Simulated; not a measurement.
Input (PBE0/def2-TZVPD):

Input:
```yaml
crystal:
  periodic: [false, false, false]
  atoms:
    - {symbol: B, position_ang: [-0.96835656, 0.06020399, -0.08290159]}
    - {symbol: N, position_ang: [0.62979045, -0.10333295, -0.00929991]}
    - {symbol: H, position_ang: [-1.26015208, 1.19350843, -0.42878227]}
    - {symbol: H, position_ang: [-1.46944059, -0.21032217, 0.99639791]}
    - {symbol: H, position_ang: [0.81895399, -1.07746645, 0.19117144]}
    - {symbol: H, position_ang: [1.35798315, 0.47421006, 0.66652686]}
    - {symbol: H, position_ang: [0.98590517, 0.04238085, -0.94570660]}
basis:
  gaussian:
    orbitals: def2-TZVPD
hamiltonian:
  xc: {name: PBE0}
total_charge: -1
output: {forces: true}
```

Output:

```
Functional definition: PBE0
integrals: 0.02 GiB planned
599 factors; their error is unknown
mean field: 0.32 GiB planned
mean field evaluation 1: about -2238.7181 eV, gradient 3.0e1 eV
mean field evaluation 2: about -2229.0250 eV, gradient 5.3e1 eV
mean field evaluation 4: about -2243.1625 eV, gradient 3.0e0 eV
mean field evaluation 8: about -2243.1940 eV, gradient 3.8e-2 eV
mean field evaluation 16: about -2243.1828 eV, gradient 1.8e-3 eV
mean field -2243.18282533 eV, -82.4354483470 hartree, gradient 4.7e-5 eV, S^2 0.000000; 0 other end points of the search recorded, 0 dependent functions left out
the calculation of the forces begins
reference -2243.18285034 eV, -82.4354492661 hartree; 9, 9 occupied and 110, 110 virtual orbitals, 599 factors
Total energy: -2243.18285034 eV, -82.4354492661 hartree
Atom 0 at    -0.968357     0.060204    -0.082902 Å, force     0.464861     0.429165     0.491001 eV/Å
Atom 1 at     0.629790    -0.103333    -0.009300 Å, force     0.178795     0.118624     0.143103 eV/Å
Atom 2 at    -1.260152     1.193508    -0.428782 Å, force    -0.020946    -0.185220    -0.077720 eV/Å
Atom 3 at    -1.469441    -0.210322     0.996398 Å, force    -0.005051    -0.078598    -0.185964 eV/Å
Atom 4 at     0.818954    -1.077466     0.191171 Å, force     0.037902     0.005880     0.009875 eV/Å
Atom 5 at     1.357983     0.474210     0.666527 Å, force    -0.693245    -0.294263    -0.391659 eV/Å
Atom 6 at     0.985905     0.042381    -0.945707 Å, force     0.037684     0.004413     0.011364 eV/Å
Dipole moment:     0.774088     0.247025     0.357000 e Å
```
